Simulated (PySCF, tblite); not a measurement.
Isomers of C6H12N2Si, one GFN2-xTB conformer each. Single-point energies are computed at PBE0/pcSseg-1 (PySCF, gas phase, no added dispersion term), electronic only.

| SMILES | GFN2-xTB relative energy (kcal/mol) |
| --- | --- |
| C=N[SiH2][C@H](C)CCC#N | 14.8 |
| C=CN(C)[C@H]1C=N[SiH2]C1 | 0.0 |
| [H]/N=C/C[C@@H](CC#C)N[SiH3] | 28.9 |

Conformers: `[CH2:1]=[N:2][SiH2:3][C@H:4]([CH3:5])[CH2:6][CH2:7][C:8]#[N:9]` with C1–N2–Si3–C4 122°, N2–Si3–C4–C5 -173°, Si3–C4–C6–C7 -69°, C4–C6–C7–C8 179°; `[CH2:1]=[CH:2][N:3]([CH3:4])[C@H:5]1[CH:6]=[N:7][SiH2:8][CH2:9]1` with C1–C2–N3–C4 7°, C2–N3–C5–C6 149°, N3–C5–C6–N7 140°, C6–N7–Si8–C9 -7°, N7–Si8–C9–C5 13°, N3–C5–C9–Si8 -139°; `[H]/[N:7]=[CH:6]/[CH2:5][C@@H:4]([CH2:3][C:2]#[CH:1])[NH:8][SiH3:9]` with C2–C3–C4–C5 68°, C3–C4–C5–C6 72°, C4–C5–C6–N7 -123°, C3–C4–N8–Si9 -83°.

Task: What does PBE0/pcSseg-1 give for the same structures?

Result: 
```tsv
SMILES	PBE0/pcSseg-1 E (Eh)	PBE0/pcSseg-1 (kcal/mol)	GFN2-xTB (kcal/mol)	point group
C=N[SiH2][C@H](C)CCC#N	-634.24199	0.0	14.8	C1
C=CN(C)[C@H]1C=N[SiH2]C1	-634.23463	4.6	0.0	C1
[H]/N=C/C[C@@H](CC#C)N[SiH3]	-634.18192	37.7	28.9	C1
```

GFN2-xTB puts C=CN(C)[C@H]1C=N[SiH2]C1 lowest instead; measured from each level's own lowest isomer, the values differ by up to 14.8 kcal/mol (C=N[SiH2][C@H](C)CCC#N: 14.8 against 0.0). As drawn, the lowest has a C≡N group and an Si–C bond, which the highest lacks; the highest has a C≡C bond and an N–H bond, which the lowest lacks.

Task: Which frontier levels, dipoles and rotational constants go with these structures?

Result: 
```
                      SMILES  HOMO (eV, PBE0/pcSseg-1)  LUMO (eV)  dipole (D)       A, B, C (MHz)
      C=N[SiH2][C@H](C)CCC#N                     -7.33      -1.17        5.79  1609, 856.0, 597.4
    C=CN(C)[C@H]1C=N[SiH2]C1                     -5.77      -0.61        1.30  3522, 773.6, 731.0
[H]/N=C/C[C@@H](CC#C)N[SiH3]                     -6.90      -0.10        1.48  1792, 844.6, 639.0
```

Task: What happens when harmonic zero-point energies from GFN2-xTB frequencies are added?

Result: 
| SMILES | ZPE (kcal/mol) | electronic (kcal/mol) | with ZPE (kcal/mol) |
| --- | --- | --- | --- |
| C=N[SiH2][C@H](C)CCC#N | 103.8 | 0.0 | 0.0 |
| C=CN(C)[C@H]1C=N[SiH2]C1 | 105.0 | 4.6 | 5.8 |
| [H]/N=C/C[C@@H](CC#C)N[SiH3] | 101.8 | 37.7 | 35.7 |

The zero-point energies span 3.2 kcal/mol. The order is unchanged.

Wall times with 21 atoms in the input: PBE0/pcSseg-1 NMR shielding in PySCF (3 runs), 53 to 85 s each. They ran on one thread of various Arm Neoverse processors. The times give a sense of scale. The hosts were shared with other jobs, which can slow a run.
